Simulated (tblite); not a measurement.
A geometry optimisation, step by step.

Compound: C4H14BPSi.
SMILES with atom numbers: `[BH3-:1][PH+:2]1[CH2:3][CH2:4][SiH2:5][CH2:6][CH2:7]1` (hydrogens: H8, H9, H10 on B1; H11 on P2; H12, H13 on C3; H14, H15 on C4; H16, H17 on Si5; H18, H19 on C6; H20, H21 on C7)

Computed with GFN2-xTB (tblite), gas phase: L-BFGS steps from a force-field or distance-geometry start until the largest atomic force falls under 0.01 eV/Å. 9 of its 67 geometries are shown.

Step 0: E = -576.0737 eV, largest atomic force 2.645 eV/Å
```
atom  x, y, z in Å  |  force x, y, z in eV/Å
B1      2.802   -0.159    0.506    0.359   0.020   0.279
P2      1.092    0.082   -0.310    2.215  -0.431   1.379
C3      0.160   -1.482   -0.204   -1.143   0.078  -0.540
C4     -1.236   -1.318   -0.846   -0.029  -0.803  -0.017
Si5    -2.244    0.001    0.034   -0.638  -0.057   0.228
C6     -1.226    1.577   -0.029   -0.135   0.837   0.226
C7      0.166    1.372    0.585   -0.707   0.451  -0.096
H8      3.399   -1.003   -0.067   -0.039  -0.259  -0.352
H9      2.655   -0.477    1.647   -0.379  -0.022   0.071
H10     3.398    0.865    0.457   -0.041   0.341  -0.152
H11     1.259    0.452   -1.649   -0.841  -0.020   0.070
H12     0.048   -1.786    0.858    0.281   0.316  -0.496
H13     0.707   -2.269   -0.736    0.166   0.156   0.167
H14    -1.129   -1.058   -1.914   -0.031  -0.277   0.369
H15    -1.786   -2.280   -0.764    0.356   0.404  -0.317
H16    -2.478   -0.386    1.437    0.014   0.009  -0.089
H17    -3.520    0.207   -0.666    0.065  -0.020   0.045
H18    -1.119    1.899   -1.083   -0.061   0.069   0.544
H19    -1.760    2.372    0.542    0.372  -0.296  -0.550
H20     0.071    1.080    1.662    0.259   0.054  -0.819
H21     0.732    2.327    0.541   -0.043  -0.550   0.049
```

Step 8: E = -576.4766 eV, largest atomic force 0.262 eV/Å
```
atom  x, y, z in Å  |  force x, y, z in eV/Å
B1      2.897   -0.168    0.550   -0.011   0.008  -0.004
P2      1.175    0.059   -0.232    0.105  -0.025   0.136
C3      0.141   -1.454   -0.229   -0.109  -0.063  -0.008
C4     -1.249   -1.328   -0.850   -0.059   0.033   0.008
Si5    -2.284    0.001    0.038    0.024   0.018  -0.039
C6     -1.235    1.589   -0.034   -0.027  -0.023   0.001
C7      0.156    1.362    0.557   -0.105   0.064   0.029
H8      3.417   -1.033   -0.092    0.023   0.073   0.101
H9      2.637   -0.486    1.680    0.097   0.030  -0.102
H10     3.422    0.903    0.454    0.021  -0.124   0.049
H11     1.099    0.431   -1.567   -0.157   0.058  -0.202
H12     0.069   -1.745    0.827   -0.013  -0.039  -0.038
H13     0.725   -2.230   -0.736    0.024   0.026   0.028
H14    -1.153   -1.084   -1.911    0.021   0.007   0.062
H15    -1.754   -2.297   -0.804    0.074   0.030   0.007
H16    -2.488   -0.391    1.444   -0.018   0.024  -0.095
H17    -3.551    0.207   -0.671    0.032  -0.017   0.049
H18    -1.141    1.931   -1.068    0.023  -0.041   0.052
H19    -1.729    2.398    0.511    0.065  -0.036  -0.012
H20     0.087    1.067    1.611   -0.018   0.058  -0.032
H21     0.749    2.285    0.522    0.009  -0.062   0.007
```

Step 16: E = -576.4908 eV, largest atomic force 0.058 eV/Å
```
atom  x, y, z in Å  |  force x, y, z in eV/Å
B1      2.905   -0.167    0.547    0.029   0.001  -0.005
P2      1.174    0.060   -0.236    0.006  -0.007   0.048
C3      0.137   -1.454   -0.225   -0.009  -0.037   0.008
C4     -1.249   -1.326   -0.849   -0.006   0.014  -0.004
Si5    -2.285    0.004    0.029    0.000  -0.001   0.003
C6     -1.234    1.587   -0.034   -0.002  -0.011  -0.008
C7      0.153    1.359    0.560   -0.013   0.029   0.026
H8      3.440   -1.031   -0.076   -0.003   0.018   0.002
H9      2.658   -0.484    1.676   -0.025   0.014  -0.050
H10     3.446    0.893    0.467   -0.006  -0.018  -0.010
H11     1.026    0.435   -1.577   -0.019   0.003  -0.010
H12     0.060   -1.759    0.824    0.008  -0.002   0.022
H13     0.729   -2.222   -0.734    0.007  -0.025  -0.011
H14    -1.148   -1.077   -1.907    0.018  -0.004  -0.004
H15    -1.743   -2.299   -0.806   -0.004   0.021  -0.007
H16    -2.499   -0.387    1.428   -0.015  -0.001   0.009
H17    -3.559    0.205   -0.665    0.007   0.003  -0.010
H18    -1.134    1.925   -1.068    0.015   0.003   0.000
H19    -1.719    2.400    0.510   -0.001  -0.013  -0.019
H20     0.077    1.080    1.616    0.010  -0.010   0.016
H21     0.754    2.275    0.519    0.003   0.022   0.005
```

Step 25: E = -576.4928 eV, largest atomic force 0.033 eV/Å
```
atom  x, y, z in Å  |  force x, y, z in eV/Å
B1      2.907   -0.164    0.537    0.029  -0.005   0.016
P2      1.171    0.059   -0.232   -0.014   0.005  -0.004
C3      0.138   -1.459   -0.218   -0.001  -0.006   0.005
C4     -1.245   -1.325   -0.848   -0.006   0.000   0.001
Si5    -2.283    0.004    0.029   -0.007   0.001   0.000
C6     -1.230    1.586   -0.034   -0.006  -0.002   0.001
C7      0.153    1.361    0.569   -0.004   0.004   0.006
H8      3.446   -1.029   -0.081   -0.020   0.005  -0.009
H9      2.649   -0.480    1.663    0.009   0.002  -0.005
H10     3.452    0.893    0.460   -0.019   0.000  -0.011
H11     1.002    0.433   -1.570   -0.003   0.004  -0.016
H12     0.061   -1.768    0.830   -0.006   0.005   0.012
H13     0.728   -2.228   -0.730    0.013  -0.001   0.003
H14    -1.135   -1.075   -1.905    0.006   0.009   0.002
H15    -1.747   -2.293   -0.812    0.006  -0.012   0.001
H16    -2.511   -0.386    1.426   -0.002   0.000  -0.002
H17    -3.554    0.207   -0.671    0.003   0.004  -0.014
H18    -1.121    1.920   -1.068    0.008  -0.008  -0.002
H19    -1.722    2.399    0.502    0.008   0.007   0.005
H20     0.078    1.084    1.626   -0.007  -0.011   0.007
H21     0.752    2.278    0.526    0.014  -0.001   0.003
```

Step 33: E = -576.4938 eV, largest atomic force 0.022 eV/Å
```
atom  x, y, z in Å  |  force x, y, z in eV/Å
B1      2.906   -0.162    0.528    0.011   0.001  -0.002
P2      1.165    0.059   -0.229    0.015  -0.002   0.016
C3      0.138   -1.462   -0.208   -0.004   0.004   0.005
C4     -1.242   -1.326   -0.844    0.000  -0.003  -0.010
Si5    -2.285    0.005    0.026    0.012   0.001  -0.008
C6     -1.227    1.585   -0.030    0.001   0.008  -0.006
C7      0.153    1.358    0.579   -0.006  -0.005   0.003
H8      3.436   -1.026   -0.097    0.005   0.004  -0.002
H9      2.656   -0.478    1.655    0.012   0.002  -0.006
H10     3.443    0.898    0.444    0.005  -0.003  -0.004
H11     0.984    0.433   -1.567    0.004   0.002  -0.007
H12     0.058   -1.767    0.841   -0.001   0.002   0.004
H13     0.733   -2.230   -0.717   -0.013  -0.002   0.011
H14    -1.123   -1.069   -1.898   -0.004   0.000  -0.011
H15    -1.742   -2.296   -0.819   -0.006  -0.002   0.010
H16    -2.523   -0.384    1.422   -0.009   0.001  -0.001
H17    -3.545    0.212   -0.692    0.003   0.000  -0.001
H18    -1.108    1.911   -1.065   -0.004   0.005  -0.010
H19    -1.718    2.405    0.496   -0.005  -0.003   0.009
H20     0.074    1.077    1.635   -0.001  -0.004   0.001
H21     0.757    2.273    0.540   -0.014  -0.007   0.010
```

Step 41: E = -576.4955 eV, largest atomic force 0.057 eV/Å
```
atom  x, y, z in Å  |  force x, y, z in eV/Å
B1      2.922   -0.155    0.505   -0.027   0.006  -0.018
P2      1.164    0.056   -0.219    0.035  -0.009   0.044
C3      0.133   -1.462   -0.189   -0.002  -0.003   0.010
C4     -1.238   -1.326   -0.843    0.002  -0.017   0.010
Si5    -2.287    0.009    0.012   -0.001   0.006  -0.027
C6     -1.224    1.584   -0.030    0.010   0.010   0.019
C7      0.146    1.348    0.598    0.003   0.001   0.010
H8      3.436   -1.019   -0.135    0.018   0.017   0.001
H9      2.706   -0.472    1.638   -0.001   0.000  -0.004
H10     3.447    0.909    0.405    0.015  -0.017  -0.009
H11     0.967    0.431   -1.553    0.013   0.008  -0.031
H12     0.037   -1.749    0.864   -0.006   0.006   0.002
H13     0.726   -2.246   -0.674    0.007   0.019  -0.009
H14    -1.110   -1.074   -1.899    0.010  -0.017   0.022
H15    -1.739   -2.295   -0.815   -0.020  -0.005  -0.009
H16    -2.559   -0.377    1.401    0.002  -0.002   0.004
H17    -3.526    0.224   -0.735   -0.045   0.004  -0.017
H18    -1.094    1.914   -1.064    0.008   0.002   0.026
H19    -1.716    2.404    0.496   -0.019   0.007  -0.003
H20     0.050    1.048    1.647   -0.006  -0.005  -0.008
H21     0.749    2.264    0.588    0.004  -0.013  -0.014
```

Step 50: E = -576.4975 eV, largest atomic force 0.021 eV/Å
```
atom  x, y, z in Å  |  force x, y, z in eV/Å
B1      2.938   -0.148    0.476   -0.008   0.002  -0.003
P2      1.162    0.053   -0.205    0.010  -0.005   0.018
C3      0.125   -1.462   -0.163    0.001  -0.004   0.003
C4     -1.237   -1.331   -0.838    0.007  -0.001   0.002
Si5    -2.298    0.017   -0.015    0.015   0.004  -0.011
C6     -1.222    1.586   -0.025    0.010   0.001   0.005
C7      0.138    1.335    0.620    0.003   0.001   0.005
H8      3.445   -1.005   -0.177   -0.006  -0.004  -0.005
H9      2.761   -0.464    1.616   -0.001  -0.002   0.006
H10     3.458    0.918    0.358   -0.008   0.006  -0.002
H11     0.961    0.428   -1.538   -0.005   0.004  -0.016
H12     0.015   -1.730    0.893    0.000  -0.005   0.001
H13     0.722   -2.254   -0.630   -0.003   0.000  -0.006
H14    -1.089   -1.091   -1.893   -0.005  -0.009   0.003
H15    -1.744   -2.297   -0.809    0.004   0.005   0.005
H16    -2.598   -0.368    1.371   -0.007   0.002  -0.007
H17    -3.523    0.238   -0.786   -0.001   0.000  -0.001
H18    -1.071    1.925   -1.052   -0.005   0.006   0.009
H19    -1.720    2.403    0.500    0.001  -0.007   0.002
H20     0.025    1.015    1.662    0.001   0.005   0.001
H21     0.744    2.249    0.634   -0.005   0.002  -0.007
```

Step 58: E = -576.4978 eV, largest atomic force 0.022 eV/Å
```
atom  x, y, z in Å  |  force x, y, z in eV/Å
B1      2.941   -0.146    0.470   -0.012   0.003  -0.008
P2      1.161    0.052   -0.201   -0.003  -0.005   0.021
C3      0.126   -1.464   -0.157   -0.008  -0.006  -0.004
C4     -1.235   -1.333   -0.836   -0.003  -0.005  -0.003
Si5    -2.298    0.020   -0.026    0.009   0.000  -0.001
C6     -1.220    1.587   -0.021    0.000   0.006   0.002
C7      0.138    1.333    0.627   -0.007   0.007   0.000
H8      3.441   -1.003   -0.190    0.008  -0.002  -0.001
H9      2.774   -0.463    1.611   -0.001  -0.002   0.006
H10     3.454    0.922    0.346    0.008   0.002   0.001
H11     0.956    0.426   -1.533   -0.002   0.005  -0.017
H12     0.012   -1.731    0.899    0.004  -0.001  -0.005
H13     0.722   -2.256   -0.623    0.004   0.000   0.003
H14    -1.084   -1.102   -1.893   -0.001  -0.003   0.001
H15    -1.743   -2.298   -0.802   -0.002  -0.002   0.003
H16    -2.613   -0.364    1.356   -0.004  -0.004   0.013
H17    -3.521    0.242   -0.800    0.006   0.004  -0.013
H18    -1.066    1.934   -1.045   -0.003   0.002   0.003
H19    -1.720    2.400    0.508   -0.002  -0.001   0.005
H20     0.022    1.013    1.668    0.005   0.005  -0.006
H21     0.743    2.247    0.641    0.003  -0.004   0.001
```

Step 66: E = -576.4982 eV, largest atomic force 0.009 eV/Å
```
atom  x, y, z in Å  |  force x, y, z in eV/Å
B1      2.941   -0.144    0.465   -0.001   0.001  -0.003
P2      1.158    0.051   -0.198    0.004   0.002   0.001
C3      0.125   -1.467   -0.154    0.002   0.002  -0.001
C4     -1.235   -1.339   -0.834    0.000   0.000   0.003
Si5    -2.296    0.022   -0.033   -0.002  -0.005  -0.004
C6     -1.220    1.591   -0.016   -0.005  -0.002   0.001
C7      0.139    1.334    0.630   -0.001   0.002  -0.001
H8      3.440   -1.000   -0.198    0.004  -0.001   0.001
H9      2.783   -0.461    1.607   -0.005   0.000   0.000
H10     3.452    0.924    0.338    0.002   0.001   0.001
H11     0.951    0.425   -1.531   -0.002  -0.002   0.004
H12     0.012   -1.735    0.902    0.000   0.005   0.000
H13     0.725   -2.258   -0.618   -0.004  -0.001  -0.003
H14    -1.083   -1.118   -1.893   -0.001   0.007   0.005
H15    -1.746   -2.302   -0.792    0.000   0.001   0.006
H16    -2.628   -0.361    1.346    0.002   0.002  -0.006
H17    -3.507    0.249   -0.824    0.003   0.002  -0.004
H18    -1.067    1.949   -1.036    0.001  -0.007  -0.001
H19    -1.723    2.398    0.520    0.002  -0.002   0.008
H20     0.024    1.016    1.672    0.001  -0.006  -0.002
H21     0.747    2.246    0.644    0.001   0.004  -0.004
```

**Question.** Summarise the path.

**Answer.** The energy falls by 0.4245 eV from step 0 to step 66; nine tenths of that is first reached at step 6. It falls at every step. The largest force goes from 2.645 to 0.009 eV/Å. Among the bonds Si5–C6 changes most (a near tie, within 0.001 Å, with another), from 1.877 to 1.902 Å; the atoms move by 0.128 Å rms after alignment.

What follows is the cost of the whole relaxation. On one thread, Arm Neoverse V2 (aarch64) (shared host), this took 0.42 s.
